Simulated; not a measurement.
**Which method gave which barrier?**

Saddle point of CH5ClGeO, closed shell (CH₅ClGeO ([CH3][O][GeH2][Cl]) → CH₄GeO ([CH2]1[O][GeH2]1) + HCl; bonds formed: Ge1–C4, Cl2–H5; bonds broken: Ge1–Cl2, C4–H5), PBE0-D4/def2-TZVP structure:

```csv
atom,x (Å),y (Å),z (Å)
Ge1,-0.5391,-0.5938,0.6855
Cl2,1.7867,0.7221,1.4377
O3,-1.2425,-0.5156,-0.9606
C4,-0.0553,0.3120,-1.0401
H5,0.8719,0.5362,0.1543
H6,0.1049,-1.9368,0.9788
H7,-1.3398,0.2053,1.6979
H8,-0.2831,1.3613,-1.2330
H9,0.6964,-0.0906,-1.7206
```

Program: an electronic-structure code. Basis: def2-TZVPP, with def2-QZVPP for the basis limit. Cores are frozen in the correlated methods. Filled d shells of the heavier atoms are correlated. The def2 sets are not built for correlating such inner shells, so the correlated values are less sure here. Extrapolation: Hartree–Fock as exp(−7.88 √X), correlation as X^−2.97. Four methods, as single points on the PBE0-D4 structures, gave these electronic barriers from the start structure: 288.9, 316.3, 332.0, 414.8 kJ/mol.

The methods were, in alphabetical order, HF, MP2, PBE-D4, PBE0-D4. Which gave which? (A judgement: the text doesn't fix the answer.)

The calculation gives: PBE-D4 288.9; PBE0-D4 316.3; MP2 332.0; HF 414.8 kJ/mol. For comparison, CCSD(T) at an estimated basis limit (MP2 extrapolated from triple and quadruple zeta, plus CCSD(T) − MP2 in triple zeta) gives 329.8 kJ/mol.

No T1 diagnostic of these runs exceeds 0.014.

Labels in which every atom is bracketed show which atoms are joined, not bond orders.

For scale, one of the runs: CCSD(T)/def2-TZVPP, 222 basis functions (an equivalent command: `dft run in.yaml --threads 4`). Time: 2.2 min of wall clock on 4 CPU threads; the host was shared. Peak host memory: 3.5 GiB.
